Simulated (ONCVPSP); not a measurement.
## Pseudopotential generation for La (Z = 57): ONCV, PBE, non-relativistic.

ONCVPSP 4.0.1 was run on this input:

```
# ATOM AND REFERENCE CONFIGURATION
# atsym  z   nc   nv     iexc    psfile
  La 57.00    9    4        4      upf
#
#   n    l    f
    1    0    2.00
    2    0    2.00
    2    1    6.00
    3    0    2.00
    3    1    6.00
    3    2   10.00
    4    0    2.00
    4    1    6.00
    4    2   10.00
    5    0    2.00
    5    1    6.00
    5    2    1.00
    6    0    2.00
#
# PSEUDOPOTENTIAL AND OPTIMIZATION
# lmax
    3
#
#   l,   rc,      ep,       ncon, nbas, qcut
    0    2.70    0.00    3    6    4.30
    1    2.10    0.00    4    8    4.30
    2    3.20    0.00    5   10    6.00
    3    3.00    0.04    4    7    3.90
#
# LOCAL POTENTIAL
# lloc, lpopt,  rc(5),   dvloc0
    4    5    1.90    1.00
#
# VANDERBILT-KLEINMAN-BYLANDER PROJECTORs
# l, nproj, debl
    0    3    2.90
    1    1    2.90
    2    2    2.30
    3    3    0.80
#
# MODEL CORE CHARGE
# icmod, fcfact, rcfact
    2    0.45    0.80
#
# LOG DERIVATIVE ANALYSIS
# epsh1, epsh2, depsh
   -3.00    5.00    0.02
#
# OUTPUT GRID
# rlmax, drl
    6.00    0.01
#
# TEST CONFIGURATIONS
# ncnf
    4
# nvcnf
#   n    l    f
    4
    5    0    2.00
    5    1    6.00
    5    2    1.00
    6    0    1.00
#
    4
    5    0    2.00
    5    1    6.00
    5    2    1.00
    6    0    0.00
#
    4
    5    0    2.00
    5    1    6.00
    5    2    0.00
    6    0    0.00
#
    5
    5    0    2.00
    5    1    6.00
    5    2    0.00
    6    0    1.00
    4    3    1.00
#
```

Command:

```bash
oncvpspnr.x < La.dat > La.out
```

Output (shortened: citation, most of the input echo, consistency checks and plot data are left out):

```
ONCVPSP  (Optimized Norm-Conservinng Vanderbilt PSeudopotential)
scalar-relativistic version 4.0.1

#   n    l    f        energy (Ha)
    1    0    2.00    -1.3569525E+03
    2    0    2.00    -2.0999173E+02
    2    1    6.00    -1.9838691E+02
    3    0    2.00    -4.4899910E+01
    3    1    6.00    -3.9910721E+01
    3    2   10.00    -3.0622016E+01
    4    0    2.00    -9.0268899E+00
    4    1    6.00    -7.1819489E+00
    4    2   10.00    -3.9580290E+00
    5    0    2.00    -1.3213493E+00
    5    1    6.00    -8.2191761E-01
    5    2    1.00    -1.3705374E-01
    6    0    2.00    -1.2771686E-01

Reference configufation results
  iterations    26
  all-electron total energy (Ha)   -8.22331153D+03

Begin loop to  construct optimized pseudo wave functions
and semi-local pseudopoentials for all angular momenta

   Wellstate for l =  0  n =  8
     eigenvalue =   2.7723
     asymptotic potential =   3.2723
     half-point radius =  4.2993

Calculating optimized projector #   1

 for l=   0

    Fraction of norm inside rc  0.963039
    Optimizing pswf for qcut=   4.30 a_B^-1,  ecut=   9.25 Ha
    Residual kinetic energy error=  3.98D-06 Ha

    Energy error per electron        Cutoff
         Ha          eV             Ha
         0.01000     0.27211        3.45
         0.00100     0.02721        6.02
         0.00010     0.00272        7.36
         0.00001     0.00027        9.10

Calculating optimized projector #   2

 for l=   0

    Fraction of norm inside rc  0.079614
    Optimizing pswf for qcut=   4.30 a_B^-1,  ecut=   9.25 Ha
    Residual kinetic energy error=  3.86D-06 Ha

    Energy error per electron        Cutoff
         Ha          eV             Ha
         0.01000     0.27211        1.71
         0.00100     0.02721        5.58
         0.00010     0.00272        7.35
         0.00001     0.00027        8.99

Calculating optimized projector #   3

 for l=   0

    Fraction of norm inside rc  0.167045
    Optimizing pswf for qcut=   4.30 a_B^-1,  ecut=   9.25 Ha
    Residual kinetic energy error=  3.38D-04 Ha

    Energy error per electron        Cutoff
         Ha          eV             Ha
         0.01000     0.27211        7.29
         0.00100     0.02721        8.86
         0.00010     0.00272       17.46
         0.00001     0.00027       25.77

Calculating optimized projector #   1

 for l=   1

    Fraction of norm inside rc  0.711436
    Optimizing pswf for qcut=   4.30 a_B^-1,  ecut=   9.23 Ha
    Residual kinetic energy error=  1.04D-03 Ha

    Energy error per electron        Cutoff
         Ha          eV             Ha
         0.01000     0.27211        3.88
         0.00100     0.02721        9.48
         0.00010     0.00272       40.95
         0.00001     0.00027       48.91

   Wellstate for l =  2  n =  8
     eigenvalue =   2.1629
     asymptotic potential =   2.6629
     half-point radius =  5.5812

Calculating optimized projector #   1

 for l=   2

    Fraction of norm inside rc  0.682117
    Optimizing pswf for qcut=   6.01 a_B^-1,  ecut=  18.03 Ha
    Residual kinetic energy error=  2.93D-09 Ha

    Energy error per electron        Cutoff
         Ha          eV             Ha
         0.01000     0.27211        4.37
         0.00100     0.02721        5.99
         0.00010     0.00272        7.26
         0.00001     0.00027        9.56

Calculating optimized projector #   2

 for l=   2

    Fraction of norm inside rc  0.222969
    Optimizing pswf for qcut=   6.01 a_B^-1,  ecut=  18.03 Ha
    Residual kinetic energy error=  3.74D-08 Ha

    Energy error per electron        Cutoff
         Ha          eV             Ha
         0.01000     0.27211        6.16
         0.00100     0.02721        8.10
         0.00010     0.00272        9.14
         0.00001     0.00027       10.41

WARNING wellstate: localized bound state found for n= 4 l= 3
WARNING this state with energy -0.28729989
WARNING will be used for the first projector

   Wellstate for l =  3  n =  6
     eigenvalue =   0.5127
     asymptotic potential =   1.0127
     half-point radius =  8.7720

   Wellstate for l =  3  n =  7
     eigenvalue =   1.3127
     asymptotic potential =   1.8127
     half-point radius =  6.6988

Calculating optimized projector #   1

 for l=   3

    Fraction of norm inside rc  0.988050
    Optimizing pswf for qcut=   3.90 a_B^-1,  ecut=   7.62 Ha
    Residual kinetic energy error=  6.68D-02 Ha

    Energy error per electron        Cutoff
         Ha          eV             Ha
         0.01000     0.27211       18.68
         0.00100     0.02721       23.06
         0.00010     0.00272       31.17
         0.00001     0.00027       49.70

Calculating optimized projector #   2

 for l=   3

    Fraction of norm inside rc  0.156986
    Optimizing pswf for qcut=   3.90 a_B^-1,  ecut=   7.62 Ha
    Residual kinetic energy error=  7.37D-02 Ha

    Energy error per electron        Cutoff
         Ha          eV             Ha
         0.01000     0.27211       15.03
         0.00100     0.02721       27.46
         0.00010     0.00272       31.02
         0.00001     0.00027       39.37

Calculating optimized projector #   3

 for l=   3

    Fraction of norm inside rc  0.223677
    Optimizing pswf for qcut=   3.90 a_B^-1,  ecut=   7.62 Ha
    Residual kinetic energy error=  3.49D-01 Ha

    Energy error per electron        Cutoff
         Ha          eV             Ha
         0.01000     0.27211       13.78
         0.00100     0.02721       36.69
         0.00010     0.00272       42.65
         0.00001     0.00027       58.57

Construct Vanderbilt / Kleinmman-Bylander projectors

B matrix Hermiticity error, ll=   0
   1   2    2.8185E-09
   1   3    1.0393E-08
   2   3   -3.0363E-08

  Orthonormal projector coefficients  5.8094E+00  1.4749E+00  2.7717E-01

B matrix Hermiticity error, ll=   2
   1   2    2.3825E-08

  Orthonormal projector coefficients  1.5611E+00  2.3820E-01

B matrix Hermiticity error, ll=   3
   1   2    5.9966E-08
   1   3    9.3115E-08
   2   3   -8.5406E-08

  Orthonormal projector coefficients -1.5126E+01 -3.5181E+00 -2.4435E+00

Model core correction analysis
  based on d2Exc/dn_idn_j

d2excae - all-electron derivatives

   -2.562751D-02   -2.312502D-02   -1.117237D-02   -1.678211D-03
   -2.312505D-02   -2.266695D-02   -1.389276D-02   -2.340815D-03
   -1.117214D-02   -1.389260D-02   -1.778353D-02   -1.119602D-02
   -1.677794D-03   -2.340061D-03   -1.119256D-02   -2.351786D-02

d2excps - pseudofunction derivatives with no core correction

   -3.388287D-02   -2.552370D-02   -1.150171D-02   -2.679926D-03
   -2.552414D-02   -2.478489D-02   -1.451258D-02   -2.633394D-03
   -1.150150D-02   -1.451240D-02   -1.789047D-02   -1.129018D-02
   -2.680260D-03   -2.632669D-03   -1.128673D-02   -2.361793D-02

rms 2nd derivative error    2.336531E-03

amplitude prefactor, scale prefactor
   18.6444    1.0816

d2excps - pseudofunction derivatives with core correction

   -2.153864D-02   -2.090766D-02   -1.081924D-02   -1.437069D-03
   -2.090741D-02   -2.281039D-02   -1.437713D-02   -2.141251D-03
   -1.081894D-02   -1.437697D-02   -1.801347D-02   -1.119055D-02
   -1.436637D-03   -2.140490D-03   -1.118710D-02   -2.349733D-02

rms 2nd derivative error    1.312014E-03

Pseudoatom total energy  -31.372469

Diagnostic tests using Vanderbilt-Kleinman-Bylander pseudopotentials
  1 or more projectors used as specified by nproj input data

   l    rcore       rmatch      e in        delta e   norm test  slope test

   0   2.7078737   2.7900906  -1.3213493   0.0000034   1.0000139   1.0000158
   0   2.7078737   2.7900906  -0.1277169   0.0000013   1.0000118   0.9999918
   0   2.7078737   2.7900906   2.7722831   0.0000007   0.9999958   0.9999958

   1   2.1062660   2.1702168  -0.8219176   0.0000000   1.0000000   1.0000000

   2   3.2016354   3.2988440  -0.1370537   0.0000000   1.0000000   1.0000000
   2   3.2016354   3.2988440   2.1629463   0.0000000   0.9999999   0.9999999

   3   3.0157273   3.1072913  -0.2872999  -0.0000001   0.9999997   0.9999996
   3   3.0157273   3.1072913   0.5127001  -0.0000003   1.0000002   1.0000002
   3   3.0157273   3.1072913   1.3127001   0.0000000   0.9999985   0.9999985

 Testing for bound ghosts
   n   l    E NL Schr. Eq   E Basis Diag.   E Cutoff

   1   0       -1.321346       -1.321349     26.03
   2   0       -0.127716       -0.114815     26.03

   2   1       -0.821918       -0.821849     50.17

   3   2       -0.137054       -0.136716     54.08

       3                       -0.287268     42.96  WARNING - GHOST(-)

 Testing for highly-localized positive-energy ghosts
       l    <radius>/rc     E Basis Diag.   E Cutoff

       0        0.581934        5.364118     26.03  WARNING - GHOST(+)

       3        0.788605        1.905991     42.96  WARNING - GHOST(+)

       3        0.359921       16.803702     42.96  WARNING - GHOST(+)

Test configuration 0

   n   l     f        eae           eps        diff
   1   0  2.0000-1356.95249346
   2   0  2.0000 -209.99173356
   2   1  6.0000 -198.38691304
   3   0  2.0000  -44.89991037
   3   1  6.0000  -39.91072122
   3   2 10.0000  -30.62201616
   4   0  2.0000   -9.02688991
   4   1  6.0000   -7.18194892
   4   2 10.0000   -3.95802897
   5   0  2.0000   -1.32134934   -1.32134598    3.36D-06
   5   1  6.0000   -0.82191761   -0.82191761    0.00D+00
   5   2  1.0000   -0.13705374   -0.13705374    0.00D+00
   6   0  2.0000   -0.12771686   -0.12771560    1.26D-06

    Total energies and differences
      AE_ref= -8.22331153D+03  AE_tst= -8.22331153D+03  dif=  0.00D+00
      PS_ref= -3.13724694D+01  PS_tst= -3.13724694D+01  dif=  0.00D+00
      PSP excitation error=  0.00D+00

Test configuration 1

   n   l     f        eae           eps        diff
   1   0  2.0000-1357.16296966
   2   0  2.0000 -210.20157060
   2   1  6.0000 -198.59678330
   3   0  2.0000  -45.10973819
   3   1  6.0000  -40.12055541
   3   2 10.0000  -30.83183246
   4   0  2.0000   -9.23639374
   4   1  6.0000   -7.39140896
   4   2 10.0000   -4.16735326
   5   0  2.0000   -1.52933754   -1.53001881   -6.81D-04
   5   1  6.0000   -1.02933532   -1.02944698   -1.12D-04
   5   2  1.0000   -0.33357111   -0.33343452    1.37D-04
   6   0  1.0000   -0.29261217   -0.29267987   -6.77D-05

    Total energies and differences
      AE_ref= -8.22331153D+03  AE_tst= -8.22310289D+03  dif=  2.09D-01
      PS_ref= -3.13724694D+01  PS_tst= -3.11638073D+01  dif=  2.09D-01
      PSP excitation error= -2.51D-05

Test configuration 2

   n   l     f        eae           eps        diff
   1   0  2.0000-1357.41070640
   2   0  2.0000 -210.44840986
   2   1  6.0000 -198.84366526
   3   0  2.0000  -45.35645618
   3   1  6.0000  -40.36728782
   3   2 10.0000  -31.07856380
   4   0  2.0000   -9.48235329
   4   1  6.0000   -7.63728391
   4   2 10.0000   -4.41297760
   5   0  2.0000   -1.77145463   -1.77329676   -1.84D-03
   5   1  6.0000   -1.26958978   -1.26991762   -3.28D-04
   5   2  1.0000   -0.55794397   -0.55759926    3.45D-04

    Total energies and differences
      AE_ref= -8.22331153D+03  AE_tst= -8.22272034D+03  dif=  5.91D-01
      PS_ref= -3.13724694D+01  PS_tst= -3.07811031D+01  dif=  5.91D-01
      PSP excitation error= -1.76D-04

Test configuration 3

   n   l     f        eae           eps        diff
   1   0  2.0000-1357.80837187
   2   0  2.0000 -210.84993239
   2   1  6.0000 -199.24499572
   3   0  2.0000  -45.75546264
   3   1  6.0000  -40.76638131
   3   2 10.0000  -31.47828320
   4   0  2.0000   -9.87697190
   4   1  6.0000   -8.03171204
   4   2 10.0000   -4.80695888
   5   0  2.0000   -2.14566425   -2.14592349   -2.59D-04
   5   1  6.0000   -1.63381647   -1.63301684    8.00D-04

    Total energies and differences
      AE_ref= -8.22331153D+03  AE_tst= -8.22200282D+03  dif=  1.31D+00
      PS_ref= -3.13724694D+01  PS_tst= -3.00640411D+01  dif=  1.31D+00
      PSP excitation error=  2.81D-04

Test configuration 4

   n   l     f        eae           eps        diff
   1   0  2.0000-1356.90488009
   2   0  2.0000 -209.91738096
   2   1  6.0000 -198.31820803
   3   0  2.0000  -44.78394717
   3   1  6.0000  -39.79635202
   3   2 10.0000  -30.51225239
   4   0  2.0000   -8.94572044
   4   1  6.0000   -7.10603911
   4   2 10.0000   -3.89544161
   5   0  2.0000   -1.41150968   -1.44957049   -3.81D-02
   5   1  6.0000   -0.93148171   -0.95869571   -2.72D-02
   6   0  1.0000   -0.27477451   -0.27548047   -7.06D-04
   4   3  1.0000   -0.28575801   -0.42440374   -1.39D-01

    Total energies and differences
      AE_ref= -8.22331153D+03  AE_tst= -8.22318082D+03  dif=  1.31D-01
      PS_ref= -3.13724694D+01  PS_tst= -3.13133101D+01  dif=  5.92D-02
      PSP excitation error=  7.15D-02
```

oncvpspnr.x prints “scalar-relativistic version” in its banner although the run is non-relativistic.

The run took about 4.7 s on one core of a shared server CPU.
